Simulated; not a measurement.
The numbers below are computed, except where a source is named.
Coulomb parameter of the 5f shell of the plutonium ion Pu3+ in the model configuration [Rn] 5f4 7p1, as a second difference U = [E(n + 0.25) + E(n - 0.25) - 2 E(n)] / (0.25)^2 with all orbitals relaxed. "Bare": the charge of the atom changes with n. "Screened": the 7p shell takes up the change at fixed total charge, which measures U(5f,5f) + U(7p,7p) - 2 U(5f,7p). Level of theory: scalar-relativistic Kohn-Sham, LDA (Slater exchange, Perdew-Wang correlation), spin-unpolarised, spherical densities, finite nucleus; Fermi nuclear charge, rms radius 5.8948 fm (a radial shooting solver on a logarithmic mesh with Libxc functionals).

start: configuration [Rn] 5f4 7p1; E - E(n) (eV) 0.000
bare +0.25: configuration [Rn] 5f4.25 7p1; E - E(n) (eV) -8.481
bare -0.25: configuration [Rn] 5f3.75 7p1; E - E(n) (eV) 9.396
screened +0.25: configuration [Rn] 5f4.25 7p0.75; E - E(n) (eV) -4.065
screened -0.25: configuration [Rn] 5f3.75 7p1.25; E - E(n) (eV) 4.396

U(bare) = 14.649 eV, U(screened by 7p) = 5.287 eV, against the Slater integral F0(5f,5f) = 20.039 eV with frozen orbitals.

Time and hardware: 5 timed runs behind this took 0.23 s of wall time each, on one thread (processor not recorded).
